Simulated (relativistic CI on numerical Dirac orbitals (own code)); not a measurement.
**Rf LVII: q coefficients and field-shift factors**

Calculated at this level of theory: Dirac-Coulomb-Breit CI, separate exchange-only KLI orbitals for each configuration, derivatives by finite differences, unscaled Slater integrals, QED left out (own radial code, finite nucleus).

CI space (outside the closed core [Ar] 3d10): 4s2.4p6.4d10.4f2, 4s2.4p6.4d9.4f3, 4s2.4p5.4d10.4f3, 4s2.4p6.4d10.4f.5s, 4s2.4p6.4d10.4f.5p, 4s.4p6.4d10.4f3, 4s2.4p6.4d10.5s2, 4s2.4p6.4d9.4f2.5s. Levels of other configurations are missing.

With x = (α/α₀)² − 1 an excitation energy changes as ω = ω₀ + qx; K = 2q/ω₀ is the relative enhancement. Terms are leading LS components, so labels can repeat. The field-shift factor is F = δν/δ⟨r²⟩ for the transition from the lowest level.

Lowest level 4s2.4p6.4d10.4f2 3H_4.

```csv
Level,ω₀ (cm⁻¹),q (cm⁻¹),K,F (GHz/fm²)
4s2.4p6.4d10.4f2 3F_2,47241,5854,0.248,2.5
4s2.4p6.4d10.4f2 3P_0,172722,14950,0.173,9.27
4s2.4p6.4d10.4f2 3H_5,237852,228200,1.92,49
4s2.4p6.4d10.4f2 1G_4,261332,228200,1.75,49.8
4s2.4p6.4d10.4f2 3F_3,265202,230700,1.74,50.2
4s2.4p6.4d10.4f2 1I_6,320875,235100,1.47,53.7
4s2.4p6.4d10.4f2 3P_2,325841,229000,1.41,52.2
4s2.4p6.4d10.4f2 3P_1,360964,233800,1.3,54.1
4s2.4p6.4d10.4f2 3H_6,506278,445700,1.76,97.3
4s2.4p6.4d10.4f2 3F_4,511371,458600,1.79,99.5
4s2.4p6.4d10.4f2 1D_2,580802,458000,1.58,102
4s2.4p6.4d10.4f2 1S_0,709891,451300,1.27,106
4s2.4p6.4d9.4f3 5H°_4,2834806,31650,0.0223,260
4s2.4p6.4d9.4f3 5H°_3,2844202,44590,0.0314,262
4s2.4p6.4d9.4f3 5G°_2,2853572,42780,0.03,260
4s2.4p6.4d9.4f3 3H°_5,2861583,30420,0.0213,261
4s2.4p6.4d9.4f3 3L°_7,2883245,23340,0.0162,261
4s2.4p6.4d9.4f3 3K°_6,2883926,24950,0.0173,261
4s2.4p6.4d9.4f3 3D°_2,2890262,37660,0.0261,262
4s2.4p6.4d9.4f3 3P°_1,2908615,42510,0.0292,264
4s2.4p6.4d9.4f3 3G°_4,2927925,34950,0.0239,265
4s2.4p6.4d9.4f3 3F°_3,2945763,38100,0.0259,264
4s2.4p6.4d9.4f3 5D°_0,2966749,56090,0.0378,269
```

At this charge energies of transitions that change n are usually good to better than 1 %, and those within a shell (Δn = 0) to a few per cent.
